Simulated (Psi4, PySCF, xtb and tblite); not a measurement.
Relaxed torsion scan: SMILES COc1ccccc1-c1ccco1. Scanned: dihedral C1–O2–C3–C4; all other coordinates were relaxed at GFN2-xTB. Points at φ and −φ are mirror images. Heavy atoms are numbered in the order of the SMILES COc1ccccc1-c1ccco1, hydrogens after them in the order of the atoms that carry them; the mirror image has the same energies with the sign of each dihedral reversed.

Levels: RKS-B3LYP/6-31G* = restricted B3LYP/6-31G*, spherical d, density fitting // GFN2-xTB in PySCF; RKS-LDA (SVWN5)/6-31G* = restricted LDA (SVWN5)/6-31G*, spherical d, density fitting // GFN2-xTB in PySCF 2.14.0; GFN2-xTB (xtb and tblite); PBE-D3(BJ)/def2-SVP // GFN2-xTB (Psi4).

Energies relative to the lowest point of each profile, in mEh; the last columns give the difference from PBE-D3(BJ):

```tsv
φ / °	RKS-B3LYP/6-31G*	RKS-LDA (SVWN5)/6-31G*	GFN2-xTB	PBE-D3(BJ)/def2-SVP	RKS-B3LYP/6-31G* − PBE-D3(BJ)/def2-SVP	RKS-LDA (SVWN5)/6-31G* − PBE-D3(BJ)/def2-SVP	GFN2-xTB − PBE-D3(BJ)/def2-SVP
-150	12.5	12.9	7.7	12.2	0.3	0.7	-4.6
-120	7.6	9.2	6.8	8.5	-0.9	0.6	-1.8
-90	4.4	7.1	5.9	6.2	-1.8	1.0	-0.3
-60	4.1	6.8	5.1	5.6	-1.5	1.2	-0.5
-30	1.6	2.5	1.6	2.1	-0.4	0.4	-0.4
0	0.0	0.0	0.0	0.0	0.0	0.0	0.0
30	1.6	2.5	1.6	2.1	-0.4	0.4	-0.4
60	4.1	6.8	5.1	5.6	-1.5	1.2	-0.5
90	4.4	7.1	5.9	6.2	-1.8	1.0	-0.3
120	7.6	9.2	6.8	8.5	-0.9	0.6	-1.8
150	12.5	12.9	7.7	12.2	0.3	0.7	-4.6
180	15.1	16.2	9.0	14.9	0.2	1.3	-5.9
```

RKS-B3LYP/6-31G* is furthest from PBE-D3(BJ)/def2-SVP at -90 (-1.8 mEh, below); its mean absolute difference over the points is 0.8 mEh.

RKS-LDA (SVWN5)/6-31G* is furthest from PBE-D3(BJ)/def2-SVP at 180 (1.3 mEh, above); its mean absolute difference over the points is 0.8 mEh.

GFN2-xTB is furthest from PBE-D3(BJ)/def2-SVP at 180 (-5.9 mEh, below); its mean absolute difference over the points is 1.8 mEh.
